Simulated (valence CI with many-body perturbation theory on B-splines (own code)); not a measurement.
# Questions on Th XX

Level of theory: valence CI with perturbative core correlation (CI+MBPT): three valence electrons over a frozen Dirac-Fock core [Xe] 4f14, radial functions for each j: 7 s, 7 p, 8 d, 6 f, 4 g, 1 h, with the one-electron correlation potential Σ1 (screened to all orders), the two-electron term Σ2, the three-electron term Σ3, Breit, model QED; selected single and double excitations, second order for the rest, scaled by the run's own slope (own B-spline code, finite nucleus).

No measured levels were compared; by estimate terms of the open shell hold to 2 to 4 % of their energy, and close levels can change places. Only levels of the ground parity were solved; by the run's estimate the other parity begins above the list, which can be wrong where configurations are misplaced.

Levels are named by their leading jj configuration (3d3/2^4 stands for four electrons in 3d with j = 3/2), which in mixed levels can hold well under half, so a name can repeat and another be missing.

Rates and lifetimes use the calculated energies. Strong lines usually hold to 10 to 20 %, long lifetimes can be off by a factor of two.

(1) What is the ground level?

(2) How well does LS coupling describe the low levels?

(3) Name the longest-lived excited levels whose lifetime is computed, and their main decay.

(4) What is the ionisation energy?

Answers

(1) (5d3/2^3) J=3/2, composition 52 % 5d3 4F + 34 % 5d3 2D + 9 % 5d3 2P, g = 0.676.

(2) Among the lowest 19 levels the leading LS term, summed over configurations, holds 58 % on average. For single configurations the figures are 58 % in LS and 94 % in jj coupling. Terms mix most in the J = 3/2 level at 67149 cm⁻¹, where the leading one holds 40 %.

(3) (5d3/2^2 5d5/2) J=9/2 at 74914 cm⁻¹ lives 16.1 s, mostly by M1 to (5d3/2^2 5d5/2) J=7/2.

(4) 452.68 eV; NIST lists 451 ± 4 eV (theoretical).

The calculation behind this took 65 s on one thread of Arm Neoverse V1. The host was shared with other jobs.
